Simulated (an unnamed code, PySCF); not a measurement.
A small calculation by hand: transport gap, exciton binding and injection barriers

C4H4BN, SMILES C#CB1C=NC1.

Coordinates come from a B3LYP-D3(BJ)/def2-SVP optimisation. The structure was generated by enumeration, and PubChem lists no compound with its InChIKey, so it may never have been made.

Gas-phase, vertical values: ionisation energy 9.21 eV and electron affinity 0.42 eV from ΔSCF with PBE/def2-SVPD (unnamed code); S1 3.47 eV and T1 2.46 eV from TDA-PBE/def2-SVPD (PySCF). Assume, for the exercise, a film of permittivity 3.0, a cavity radius of 6.0 Å and electrodes of work function 5.3 eV (anode) and 2.9 eV (cathode), with aligned vacuum levels.

Task: Work out the fundamental gap and exciton binding energy in the gas phase, the levels in the film by Born's model, the injection barriers and the thermal weight of S1 against T1 at 298 K.

Result: 
Fundamental gap IE − EA = 8.79 eV; exciton binding = gap − S1 = 5.32 eV.
Born polarisation P = (14.3996 eV Å / 2r)(1 − 1/ε) = 0.80 eV. Film: IE = 8.41 eV, EA = 1.22 eV, transport gap 7.19 eV; with S1 unchanged the binding falls to 3.72 eV.
Hole barrier IE − Φ(anode) = 3.11 eV; electron barrier Φ(cathode) − EA = 1.68 eV (a negative value means no barrier, and the level would pin).
ΔE(ST) = S1 − T1 = 1.01 eV, and the triplet has three sublevels, so the ratio S1/T1 is (1/3) exp(−ΔE/kT) = 2.8e-18 with kT = 0.02569 eV: too wide a gap for thermal return to the singlet. All inputs carry the errors of their functional, and relaxed states would shift them.
